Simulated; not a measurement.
Species: neutral cobalt. Configuration: [Ar] 3d7 4s2.

Method: scalar-relativistic Kohn-Sham, PBEsol, spin-polarised, spherical densities, point nucleus; open shells are filled with parallel spins first; computed with a radial shooting solver on a logarithmic mesh with Libxc functionals.

Energy parts (hartree):
part                       energy
total                 -1391.98098
kinetic                1409.80126
electron-nucleus      -3336.09137
Hartree                 592.44685
exchange-correlation    -58.13773

Orbitals (lengths in bohr, moments of r in powers of bohr; <r^-3> diverges for s and p1/2; r(90%) holds 90 % of the orbital's charge):
\begin{tabular}{lrrrrr}
orbital & occ. & eigenvalue (hartree) & r(90%) & <r^-3> & <1/r> \\ \hline
1s up & 1 & -278.7526 & 0.100 & - & 27.01 \\
1s down & 1 & -278.7524 & 0.100 & - & 27.01 \\
2s up & 1 & -33.01961 & 0.396 & - & 5.806 \\
2s down & 1 & -32.96145 & 0.396 & - & 5.813 \\
2p up & 3 & -28.28607 & 0.369 & 548.0 & 5.699 \\
2p down & 3 & -28.24197 & 0.368 & 549.3 & 5.706 \\
3s up & 1 & -3.80274 & 1.16 & - & 1.835 \\
3s down & 1 & -3.68234 & 1.16 & - & 1.828 \\
3p up & 3 & -2.45590 & 1.26 & 69.58 & 1.691 \\
3p down & 3 & -2.33791 & 1.27 & 68.75 & 1.683 \\
3d up & 5 & -0.34657 & 1.84 & 6.002 & 1.300 \\
3d down & 2 & -0.24133 & 2.00 & 5.660 & 1.256 \\
4s up & 1 & -0.21112 & 4.33 & - & 0.4619 \\
4s down & 1 & -0.19087 & 4.54 & - & 0.4392 \\
\end{tabular}

The highest occupied level is 4s down at -5.194 eV. Summed over all electrons, <r^2> = 37.00 bohr^2, which gives a Langevin (diamagnetic) susceptibility term of -29.3 x 10^-6 cm^3/mol. For comparison, the ionisation energy in NIST's Atomic Spectra Database is 7.881 eV (measured). In exact Kohn-Sham theory the highest level is minus the ionisation energy, but local and semilocal functionals leave it too shallow, through self-interaction and a potential that decays too fast; potentials with the right tail come closer.

Timing: the run behind this took 0.23 s of wall time on one thread (processor not recorded).
